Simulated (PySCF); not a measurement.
From one molecule to another.

First species: C5H8O2.
Numbering: `[OH:1][CH2:2][C@H:3]1[CH2:4][CH:5]=[CH:6][O:7]1` (hydrogens: H8 on O1; H9, H10 on C2; H11 on C3; H12, H13 on C4; H14 on C5; H15 on C6)

Second species: C₅HClF₂OS.
Cartesian coordinates in Å at the GFN2-xTB level; atoms count from 1:
```
atom  x, y, z in Å
O1    -2.6625   -1.6350   -0.1286
C2    -2.1184   -0.5877   -0.0190
F3    -2.8527    0.5472    0.1327
C4    -0.6991   -0.3107   -0.0215
S5     0.4140   -1.6318   -0.2033
C6     1.7577   -0.5478   -0.1100
Cl7    3.3506   -1.1217   -0.2166
C8     1.3811    0.7583    0.0523
C9    -0.0155    0.8832    0.1015
F10   -0.6065    2.0595    0.2538
H11    2.0568    1.5892    0.1326
```

Levels: CAM-B3LYP/def2-SVPD for dipole moment, HOMO energy, LUMO energy, HOMO–LUMO gap, static isotropic polarisability and electronic spatial extent ⟨r²⟩ about the centre of nuclear charge; TDDFT CAM-B3LYP/def2-SVPD for lowest singlet excitation; TDA CAM-B3LYP/def2-SVPD for lowest triplet excitation (Tamm–Dancoff); GFN2-xTB for rotational constant A and rotational constant C. Geometries: GFN2-xTB. All species are isolated and taken at one optimised geometry, non-relativistic unless stated. Electronic properties by PySCF.

The conformers computed, where there is a choice (atom-mapped SMILES and torsion angles):
- `[OH:1][CH2:2][C@H:3]1[CH2:4][CH:5]=[CH:6][O:7]1`: O1–C2–C3–C4 180°, H–O1–C2–C3 50°
- `[O:1]=[C:2]([F:3])[c:4]1[s:5][c:6]([Cl:7])[cH:8][c:9]1[F:10]`: O1–C2–C4–S5 0°

| property | column X | column Y |
| --- | --- | --- |
| dipole moment | 3.97 D | 2.27 D |
| HOMO energy | -9.03 eV | -7.77 eV |
| LUMO energy | -1.56 eV | 1.28 eV |
| HOMO–LUMO gap | 7.47 eV | 9.05 eV |
| lowest singlet excitation | 4.82 eV | 6.10 eV |
| lowest triplet excitation (Tamm–Dancoff) | 3.09 eV | 4.08 eV |
| static isotropic polarisability | 95.5 au | 64.4 au |
| electronic spatial extent ⟨r²⟩ about the centre of nuclear charge | 2020 bohr² | 753 bohr² |
| rotational constant A | 2.054 GHz | 6.000 GHz |
| rotational constant C | 0.476 GHz | 1.650 GHz |

Task: Which column belongs to which species?

Result: Column X is the second species and column Y the first. The first has 15 atoms and 54 electrons, the second 11 and 90.

Task: How does each property change from the first species to the second?

Result: dipole moment +1.70 D; HOMO energy -1.26 eV; LUMO energy -2.84 eV; HOMO–LUMO gap -1.58 eV; lowest singlet excitation -1.28 eV; lowest triplet excitation (Tamm–Dancoff) -0.99 eV; static isotropic polarisability +31.1 au; electronic spatial extent ⟨r²⟩ about the centre of nuclear charge +1267 bohr²; rotational constant A -3.946 GHz; rotational constant C -1.174 GHz.

On the first: In atomic units the dipole is 0.89 e·bohr (1 au = 2.5417 D). No computed singlet falls in the visible range (750 to 380 nm, 1.65 to 3.26 eV); S1 lies 2.84 eV above its blue end.

On the second: In wavenumbers S1 is 38800 cm⁻¹ (1 eV = 8065.54 cm⁻¹).

Of two timed runs behind this (TDDFT CAM-B3LYP/def2-SVPD; inputs of 11 to 15 atoms), the shorter needed 57 s of wall time and the longer 79 s, on one thread (processor not recorded).
